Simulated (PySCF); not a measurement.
Job file and geometry (Å, from GFN2-xTB) of an NMR shielding run on `CC/C=[CH]\[Ge@H]([PH2])[S]C`, C5H13GePS, GIAO PBE0/pcSseg-1 NMR shielding, non-relativistic, gas phase in PySCF 2.14.0, density-fitted response routines; density fitting, a coarse starting grid and PySCF grid level 2 are the driver's defaults:

```
$ OMP_NUM_THREADS=1 python probes_run.py task.json out

{"job": {"kind": "nmr", "xc": "PBE0", "basis": "pcSseg-1"}, "charge": 0, "multiplicity": 1}
C     -3.287892     1.055434    -0.002942
C     -2.032318     0.644189     0.762760
C     -1.772394    -0.816154     0.627880
C     -0.654129    -1.367371     0.180020
Ge     0.978920    -0.420771    -0.398701
P      2.603855    -1.799964    -1.347726
S      1.853515     0.695060     1.338792
C      3.451040     1.160290     0.592724
H     -3.482552     2.116261     0.131886
H     -3.165181     0.857710    -1.065645
H     -4.151486     0.497767     0.353622
H     -1.168702     1.206437     0.400394
H     -2.165897     0.877973     1.822794
H     -2.598016    -1.456072     0.925737
H     -0.585725    -2.448447     0.138607
H      0.640208     0.648964    -1.458809
H      2.609570    -2.642407    -0.244345
H      1.637627    -2.557650    -1.989591
H      4.015061     0.264290     0.344822
H      3.982606     1.741121     1.338906
H      3.282971     1.760284    -0.296953
```

Task: What does the program print?

Result: 
```
coarse grid: 78184 points
cycle   1  E = -3013.7659393549  dE = -1.165e-01  |g| = 9.499e-01  |ddm| = 4.155e+00
cycle   2  E = -3013.7235191513  dE =  4.242e-02  |g| = 1.026e+00  |ddm| = 1.303e+00
cycle   3  E = -3013.8560346414  dE = -1.325e-01  |g| = 1.126e-01  |ddm| = 8.640e-01
cycle   4  E = -3013.8580654641  dE = -2.031e-03  |g| = 5.593e-02  |ddm| = 1.867e-01
cycle   5  E = -3013.8589099910  dE = -8.445e-04  |g| = 1.402e-02  |ddm| = 6.383e-02
cycle   6  E = -3013.8589598235  dE = -4.983e-05  |g| = 3.152e-03  |ddm| = 1.567e-02
cycle   7  E = -3013.8589623802  dE = -2.557e-06  |g| = 8.443e-04  |ddm| = 3.818e-03
final grid: 162592 points
cycle   8  E = -3013.8589811699  dE = -1.628e-08  |g| = 1.002e-03  |ddm| = 3.272e-03
cycle   9  E = -3013.8589809530  dE =  2.169e-07  |g| = 1.349e-03  |ddm| = 2.091e-03
cycle  10  E = -3013.8589814139  dE = -4.608e-07  |g| = 2.233e-04  |ddm| = 1.245e-03
cycle  11  E = -3013.8589814262  dE = -1.237e-08  |g| = 1.819e-05  |ddm| = 1.932e-04
cycle  12  E = -3013.8589814263  dE = -9.186e-11  |g| = 3.879e-06  |ddm| = 2.739e-05
converged SCF energy = -3013.8589814263

GIAO shielding tensors (ppm)
atom      isotropic    diamagn.    paramagn.     s11        s22        s33       span
  0 C      170.931     246.458     -75.527    161.475    164.673    186.646     25.171
  1 C      152.798     250.545     -97.748    142.986    150.337    165.070     22.084
  2 C       25.709     258.397    -232.688    -97.089     28.461    145.753    242.842
  3 C       54.772     262.129    -207.357    -43.253     69.526    138.041    181.294
  4 Ge    1362.332    2760.271   -1397.939   1227.513   1372.988   1486.495    258.982
  5 P      612.263     967.566    -355.303    529.081    627.154    680.556    151.476
  6 S      671.952    1060.473    -388.521    559.769    623.416    832.671    272.902
  7 C      170.449     251.179     -80.730    159.214    165.236    186.897     27.684
  8 H       30.462      28.194       2.268     25.898     27.805     37.682     11.784
  9 H       30.823      30.253       0.570     26.252     30.230     35.988      9.736
 10 H       30.652      28.222       2.430     26.464     28.348     37.145     10.681
 11 H       29.277      34.982      -5.705     23.418     27.903     36.512     13.094
 12 H       29.464      31.807      -2.343     24.870     29.145     34.378      9.508
 13 H       24.949      32.569      -7.620     22.744     24.123     27.979      5.235
 14 H       25.949      33.708      -7.759     22.657     25.374     29.816      7.159
 15 H       25.760      31.554      -5.795     20.025     21.096     36.158     16.133
 16 H       30.505      30.451       0.053     25.292     27.754     38.468     13.177
 17 H       30.548      30.511       0.037     24.796     27.576     39.272     14.475
 18 H       29.636      29.737      -0.101     22.654     29.844     36.410     13.756
 19 H       29.698      28.465       1.233     23.621     26.351     39.122     15.501
 20 H       29.665      30.406      -0.741     24.347     27.345     37.303     12.955
```

Relativistic effects, spin–orbit coupling among them, are left out; they matter for Ge and for the light atoms bonded to it.

Size and cost of the density-fitted run: 239 basis functions, 2.3 min wall time on 1 thread of an Arm Neoverse N1, shared host; peak memory 1.1 GiB.
